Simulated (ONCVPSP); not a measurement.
Pseudopotential generation for uranium: ONCV, PBE, fully relativistic.

- Element: uranium (U)
- Generator: ONCVPSP 4.0.1
- Type: optimised norm-conserving Vanderbilt (ONCV)
- Functional: PBE
- Relativity: fully relativistic
- Frozen core: [Xe] 4f14
- Valence charge: 24
- Reference configuration: 5d10 5f3 6s2 6p6 6d1 7s2
- Partial waves: 6s+7s: rc 2.85 bohr, ncon 4, nbas 8, qcut 4.9 1/bohr, 2 projectors; 6p: rc 2.15 bohr, ncon 4, nbas 7, qcut 4.3 1/bohr, 2 projectors, debl 0.7 Ha; 5d+6d: rc 1.30 bohr, ncon 3, nbas 8, qcut 14.5 1/bohr, 2 projectors; 5f: rc 1.85 bohr, ncon 3, nbas 8, qcut 9.5 1/bohr, 1 projector
- Local potential: polynomial inside 1.25 bohr (lpopt 5, dvloc0 6 Ha)
- Core correction: Teter function, fcfact 2, rcfact 1

Open shells are filled in proportion to 2j + 1.

In the p channel the program set the typed energies aside and used -0.773, 0.250 Ha (j = l + 1/2; the other j can differ).

Poles of the logarithmic derivatives, all-electron (AE) and pseudo (PS). Narrow ghost or core levels that the grid stepped over were put in at their known energies. s: poles at -1.7, 1.5 (AE) and -1.7, -1.5, 1.5 (PS) Ha. p3/2: poles at 0.2 (AE) and 0.2, 2.8 (PS) Ha. p1/2: poles at -0.5 (AE) and -0.5, 3.7 (PS) Ha. d5/2: poles at -2.4 (AE) and -2.4 (PS) Ha. d3/2: poles at -2.8 (AE) and -2.8 (PS) Ha. f7/2: poles at 0.5 (AE) and 0.5 (PS) Ha. f5/2: poles at 0.4 (AE) and 0.4 (PS) Ha. Test radii: s 2.89, p3/2 2.18, p1/2 2.18, d5/2 1.32, d3/2 1.32, f7/2 1.88, f5/2 1.88 bohr.

* Cutoffs needed: 44 Ha and 69 Ha (the cutoffs (Ha) at which the residual kinetic energy of the hardest occupied pseudo-wave falls to 1 and 0.1 mHa per electron)
* Ghost test: ghosts flagged at negative energy: s at -40.7 eV; GHOST(+) flagged for p3/2 at 73.8 eV, p1/2 at 102.2 eV; a true bound ghost makes a file unfit for plane-wave use
* Configuration tests: 1 of 4 tests not solved or not reliable
* rms error of d²Exc/dni dnj: 4.96 mHa without and 4.54 mHa with the model core

Timing: the ONCVPSP run behind this needed 12 s on one thread (processor not recorded).
